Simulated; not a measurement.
Ti III, 20 electrons, occupied as [Ar] 3d2 (the NIST ground configuration).

Calculated with a radial shooting solver on a logarithmic mesh with Libxc functionals: Dirac Kohn-Sham, BLYP, spin-unpolarised, spherical densities, point nucleus; open shells are shared between the two j in proportion to 2j + 1.

Energy parts (eV):
part                      energy
total                 -23213.209
kinetic                23441.221
electron-nucleus      -54895.274
Hartree                 9380.349
exchange-correlation   -1139.505

Orbitals (lengths in bohr, moments of r in powers of bohr; r(max) is where P^2 peaks):
orbital  occ.  eigenvalue (eV)   r(max)      <r>     <r^2>  small-component weight
1s1/2       2        -4886.373  0.04554  0.06958  0.006512                6.21e-03
2s1/2       2        -552.7950   0.2689   0.3249    0.1249                1.08e-03
2p1/2       2        -464.2159   0.2179   0.2880    0.1025                1.06e-03
2p3/2       4        -458.4337   0.2201   0.2907    0.1043                1.05e-03
3s1/2       2         -78.3682   0.8688    1.006     1.169                2.23e-04
3p1/2       2         -55.0930   0.8962    1.078     1.368                1.92e-04
3p3/2       4         -54.4292   0.9027    1.086     1.389                1.89e-04
3d3/2     0.8         -19.7231   0.9679    1.441     2.657                1.08e-04
3d5/2     1.2         -19.6716   0.9701    1.444     2.670                1.08e-04
4s1/2       0         -17.1453    2.595    2.923     9.643                3.61e-05
4p1/2       0         -12.6878    3.026    3.421     13.26                2.80e-05
4p3/2       0         -12.6181    3.042    3.438     13.40                2.78e-05

The highest occupied level is 3d5/2 at -19.672 eV. For comparison, the ionisation energy in NIST's Atomic Spectra Database is 27.492 eV (measured). In exact Kohn-Sham theory the highest level is minus the ionisation energy, but local and semilocal functionals leave it too shallow, through self-interaction and a potential that decays too fast; potentials with the right tail come closer. The density falls to 0.001 e/bohr^3 at r = 3.17 bohr. Summed over all electrons, <r^2> = 16.84 bohr^2, which gives a Langevin (diamagnetic) susceptibility term of -13.3 x 10^-6 cm^3/mol.

Beside tabulated values, note that spin-unpolarised runs miss the spin-polarisation part of the exchange energy of open shells.

Cost: the run behind this took 0.09 s (wall time) on one thread (processor not recorded).
